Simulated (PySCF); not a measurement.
# Electric field gradients and quadrupole coupling constants

trans-RuI2(CO)4, C4I2O4Ru (singlet state).
Structure used (PBE0-D3(BJ)/def2-SVP), in Å, numbered top down from 1:
```xyz
11
C4I2O4Ru angstrom
Ru     0.008   -0.008    0.003
I      0.061   -0.004    2.725
I     -0.045   -0.008   -2.719
C      1.962   -0.020   -0.035
O      3.094   -0.027   -0.057
C     -1.946    0.004    0.034
O     -3.077    0.010    0.050
C      0.021    1.947    0.002
O      0.031    3.078    0.001
C     -0.002   -1.963    0.010
O     -0.008   -3.094    0.016
```

Field gradients from the PBE0/pcSseg-1 (def2-TZVP on I, def2-TZVP on Ru) density (PySCF, non-relativistic but for the core potentials past Kr), principal values in atomic units, ordered |Vxx| ≤ |Vyy| ≤ |Vzz|:

```tsv
atom	Vxx	Vyy	Vzz
O5	0.0761	0.2831	-0.3592
O7	0.0761	0.2829	-0.3590
O9	0.0761	0.2829	-0.3590
O11	0.0767	0.2836	-0.3603
```

Find the asymmetry η = (Vxx − Vyy)/Vzz and the couplings χ = eQV/h (234.96 MHz × Q in barn × V in au), with Q(17O) = −0.0256 b.

| atom | environment | nucleus | η | χzz (MHz) | χxx (MHz) | χyy (MHz) |
| --- | --- | --- | --- | --- | --- | --- |
| O5 | oxygen bonded to C | 17O | 0.58 | 2.161 | -0.458 | -1.703 |
| O7 | oxygen bonded to C | 17O | 0.58 | 2.159 | -0.457 | -1.702 |
| O9 | oxygen bonded to C | 17O | 0.58 | 2.160 | -0.458 | -1.702 |
| O11 | oxygen bonded to C | 17O | 0.57 | 2.167 | -0.462 | -1.706 |

What is Vzz at O5 in SI units (1 au = 9.71736 × 10²¹ V/m²)?

-0.3592 au = -3.491 × 10²¹ V/m².

Geometry: PBE0-D3(BJ)/def2-SVP; no solvent, vibrations or thermal averaging. Atoms past krypton carry effective core potentials; spin–orbit coupling is left out. These gradients aren't converged with respect to the basis.

Timing: the PySCF run behind this (11 atoms in its input) needed 1.9 min on one thread of Arm Neoverse V1, with a peak memory of 1.5 GiB. The host was shared with other jobs, which can slow a run.
